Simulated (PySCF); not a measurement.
**PaC at PBE0**

Computed with PBE0; basis Pa ANO-RCC-VDZP, C ANO-RCC-VDZP; spin-free X2C with a Gaussian nucleus; PySCF 2.14.

| Property | Result |
| --- | --- |
| state | quartet, about 1.6 electrons in the 5f shell (Mulliken), real f orbitals that mix terms |
| bond length | 1.875 Å |
| harmonic wavenumber | 947 cm⁻¹ |
| force constant | 6.03 mdyn/Å |
| rotational constant Be | 0.4202 cm⁻¹ |
| anharmonicity ωexe | 3.41 cm⁻¹ |
| vibration–rotation constant αe | 0.00177 cm⁻¹ |
| well depth De to Pa (5f2 6d1 7s2) + C | 541 kJ/mol |
| dissociation energy D0 | 535 kJ/mol |
| bond order (Mayer) | 3.23 |
| dipole moment (positive dipole means Pa(−)C(+)) | -4.33 D |

Spin–orbit coupling is left out, which matters for elements this heavy, above all for dissociation energies. The state is the lowest single determinant that the PBE0 search found; with open d or f shells the true ground state can be another one.
